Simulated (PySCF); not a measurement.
The vertical singlet excitations below were computed for one of the candidates. Theory: PySCF, TDDFT B3LYP/def2-SVPD, vertical, gas phase, core orbitals frozen in the response. Geometries: PBE0-D3(BJ)/def2-SVP, one conformer each. Relativistic effects are left out although some hold elements past zinc.

```
state  E (eV)       f   main configurations (H = HOMO, L = LUMO)
   S1    7.08  0.0085                                  H→L (94%)
   S2    7.24   0.017                                H-1→L (93%)
   S3    7.37  0.0069                                H→L+1 (90%)
   S4    7.51   0.125                              H-1→L+1 (88%)
   S5    7.75  0.0044                                H→L+2 (91%)
   S6    7.81  0.0077                   H→L+3 (57%), H→L+4 (32%)
   S7    7.86   0.037               H-1→L+2 (81%), H-1→L+3 (12%)
   S8    7.90  0.0067                                H-2→L (75%)
   S9    7.92   0.033     H→L+4 (37%), H→L+3 (28%), H-1→L+3 (9%)
  S10    7.95  0.0068  H→L+5 (35%), H-1→L+4 (17%), H-1→L+3 (10%)
```

Orbital energies (eV): HOMO-3 -8.73, HOMO-2 -8.62, HOMO-1 -7.93, HOMO -7.79, LUMO 0.11, LUMO+1 0.42, LUMO+2 0.71.

Question: Which candidate is it? All have the formula C4H12GeSi.
A. `C1[C@H]([C@@H]1C)[SiH2][GeH3]`
B. `[CH2]1[GeH]([CH2][SiH3])[CH2]C1`
C. `C[C@@H]1C[C@@H]1[SiH2][GeH3]`
D. `[SiH3][CH2][GeH2][CH]1CC1`
E. `[SiH3][CH2][GeH2][CH2]C=C`

Answer: D. Its S1, at 7.08 eV, is the highest among the candidates; the nearest of the others has S1 at 6.71 eV. S1 is HOMO→LUMO (94%). Löwdin shares by element: HOMO carbon 56% or more, germanium 14% (atoms not listed hold the other 31%); LUMO silicon 22%, germanium 18%, carbon 12% or more, hydrogen 8% or more (atoms not listed hold the other 39%). At the same level the other candidates give, for their lowest levels:
- `C=C[CH2][GeH2][CH2][SiH3]`: 6.15 eV (f 0.087); 6.33 eV (f 0.052); 6.49 eV (f 0.257); 6.86 eV (f 0.049); 6.97 eV (f 0.001); T1 4.20 eV; HOMO -6.86, LUMO -0.28 eV
- `C[C@@H]1C[C@@H]1[SiH2][GeH3]`: 6.67 eV (f 0.121); 6.79 eV (f 0.028); 7.04 eV (f 0.018); 7.10 eV (f 0.034); 7.14 eV (f 0.116); T1 6.20 eV; HOMO -7.42, LUMO -0.01 eV
- `[SiH3][CH2][GeH]1[CH2]C[CH2]1`: 6.60 eV (f 0.032); 6.73 eV (f 0.010); 6.82 eV (f 0.073); 6.86 eV (f 0.053); 6.99 eV (f 0.034); T1 6.12 eV; HOMO -7.36, LUMO 0.12 eV
- `C[C@@H]1C[C@H]1[SiH2][GeH3]`: 6.71 eV (f 0.141); 6.76 eV (f 0.043); 7.05 eV (f 0.003); 7.08 eV (f 0.004); 7.13 eV (f 0.017); T1 6.19 eV; HOMO -7.45, LUMO 0.00 eV

Conformer computed: `[SiH3:1][CH2:2][GeH2:3][CH:4]1[CH2:5][CH2:6]1`: Si1–C2–Ge3–C4 51°, C2–Ge3–C4–C5 -84°.
Triplets come from the Tamm–Dancoff approximation.

Without π bonds the low states are Rydberg-like; a valence basis with one diffuse set may place them up to an eV too high.

Timing: 5 timed runs behind this (TDDFT B3LYP/def2-SVPD; inputs of 18 atoms) needed 82 s to 9.5 min of wall time each (median 3.7 min), on one thread of various Arm Neoverse processors. The hosts were shared with other jobs.
